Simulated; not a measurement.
C₃H₈OSi, SMILES `CC[SiH]1CO1`. Total charge 0; spin multiplicity 1. The geometry is a stationary point of PBE0-D4/def2-TZVP. It is one conformer, not always the lowest.

```xyz
13

C     0.548   -1.857    0.540
C     0.786   -0.599   -0.297
Si   -0.706    0.504   -0.387
C    -0.656    2.301   -0.220
O    -1.045    1.462    0.930
H     1.434   -2.495    0.556
H    -0.278   -2.453    0.143
H     0.304   -1.604    1.574
H     1.613   -0.011    0.111
H     1.072   -0.871   -1.320
H    -1.880   -0.158   -1.009
H    -1.465    2.941   -0.568
H     0.275    2.839   -0.052
```

(1) What is the dipole moment at r2SCAN/def2-TZVPP? (An estimate is asked.)

(2) And with PBE, B3LYP, ωB97M-V? (Estimate.)

(3) Give the Mulliken charges with r2SCAN, B3LYP, PBE in def2-TZVPP. (An estimate is asked.)

## Answers

(1) The calculation gave: 2.26 D, with components (1.28, -1.13, -1.47) D in this frame, pointing from negative to positive charge.

(2) Computed: PBE 2.18 D, B3LYP 2.37 D, ωB97M-V 2.40 D.

(3) The program gave:
```tsv
atom	r2SCAN	B3LYP	PBE
C1	-0.14	-0.27	-0.26
C2	-0.17	-0.22	-0.21
Si3	0.50	0.48	0.38
C4	-0.08	-0.13	-0.11
O5	-0.42	-0.42	-0.35
H6	0.05	0.09	0.08
H7	0.05	0.09	0.09
H8	0.06	0.10	0.10
H9	0.06	0.09	0.09
H10	0.05	0.08	0.08
H11	-0.10	-0.09	-0.08
H12	0.07	0.10	0.09
H13	0.07	0.10	0.09
```

B3LYP here is the variant with VWN-RPA as its local correlation; programs differ in this.

Wall-clock times of runs on this molecule (13 atoms): PBE0-D4/def2-TZVPP single point, 3.2 s; B97M-V/def2-TZVPP single point, 9.5 s; wB97M-V/def2-TZVPP single point, 13 s; PBE0-D4/def2-TZVP relaxation, 35 s; PBE0-D4/def2-TZVP vibrational analysis, 3.1 min. They ran on 4 threads of Arm Neoverse V1. The hosts were shared with other jobs. The program was a development build.
